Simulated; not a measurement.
Cost and result for the atomization energy of CH6O4Si (`OC(O)(O)O[SiH3]`) (12 atoms, 11 bonds).

```xyz
12

O     1.5218   -0.0628   -0.2031
C     0.2782   -0.5520   -0.5678
O     0.4115   -1.9228   -0.7217
O    -0.1095    0.0872   -1.7252
O    -0.6964   -0.3052    0.3743
Si   -0.8189    1.1364    1.1968
H     1.9194   -0.7062    0.3935
H    -0.4766   -2.2928   -0.7586
H     0.6194    0.0094   -2.3497
H    -2.1694    1.0963    1.8030
H     0.2037    1.2141    2.2701
H    -0.6831    2.2984    0.2883
```

Charge 0, multiplicity 1. Geometry: relaxed with PBE0-D4/def2-TZVP. It is one conformer, not always the lowest. Program: an electronic-structure code. All runs use 4 threads of an Arm Neoverse V2 on a shared host. Times are those of one run each, without the atoms' runs, and a repeat can differ threefold. Electronic energies, without spin–orbit coupling; frozen cores. CCSD(T)/CBS adds CCSD(T) − MP2 in def2-TZVPP to the MP2 limit, and its time is that of the two runs behind it. T1 = 0.012. B3LYP takes the VWN-RPA correlation (the form of Gaussian; ORCA's B3LYP/G).

CCSD(T)/CBS is a level of theory with its own doubt, some kJ/mol a heavy atom from the limit and from the frozen cores, so smaller differences don't rank the functionals.

| level | functions | wall time |
| --- | --- | --- |
| PBE-D4/def2-TZVPP (with forces) | 281 | 2.5 s |
| PBE0-D4/def2-TZVPP | 281 | 3 s |
| r2SCAN-D4/def2-TZVPP (with forces) | 281 | 4.7 s |
| B3LYP-D4/def2-TZVPP (with forces) | 281 | 4.7 s |
| B2PLYP/def2-TZVPP | 281 | 5.5 s |
| ωB97X-V/def2-TZVPP | 281 | 7.5 s |
| ωB97M-V/def2-TZVPP (with forces) | 281 | 11 s |
| MP2/def2-QZVPP | 535 | 26 s |
| CCSD(T)/def2-TZVPP | 281 | 5.5 min |
| CCSD(T)/CBS(def2) | – | 5.9 min |

(1) What atomization energy does each give, and how far from CCSD(T)/CBS? (An estimate is asked.)

## Answers

(1) The calculation gave: 
| level | atomization (kJ/mol) | difference from CCSD(T)/CBS | per bond |
| --- | --- | --- | --- |
| PBE-D4/def2-TZVPP (with forces) | 4590.4 | 75.4 | 6.9 |
| PBE0-D4/def2-TZVPP | 4463.1 | -51.9 | -4.7 |
| r2SCAN-D4/def2-TZVPP (with forces) | 4506.0 | -9.0 | -0.8 |
| B3LYP-D4/def2-TZVPP (with forces) | 4467.9 | -47.1 | -4.3 |
| B2PLYP/def2-TZVPP | 4433.0 | -82.0 | -7.5 |
| ωB97X-V/def2-TZVPP | 4515.5 | 0.5 | 0.0 |
| ωB97M-V/def2-TZVPP (with forces) | 4518.1 | 3.1 | 0.3 |
| MP2/def2-QZVPP | 4578.8 | 63.8 | 5.8 |
| CCSD(T)/def2-TZVPP | 4375.4 | -139.6 | -12.7 |
| CCSD(T)/CBS(def2) | 4515.0 | 0.0 | 0.0 |

The D4 term adds +38.4 kJ/mol with B3LYP and +20.1 kJ/mol with PBE0; it sums over pairs of atoms, weighted by their polarisabilities, and B3LYP, whose exchange is more repulsive, gets the larger term. From PBE to PBE0 (25 % exact exchange), in def2-TZVPP and without D4, the atomization energy moves by −123.5 kJ/mol: exact exchange takes away binding that semilocal exchange gives to molecules. In def2-TZVPP, CCSD(T) changes the Hartree–Fock value by +1323.0 kJ/mol (the triples alone add +80.0 kJ/mol) and MP2 changes it by +1443.8 kJ/mol; breaking electron pairs costs correlation energy, which Hartree–Fock lacks.
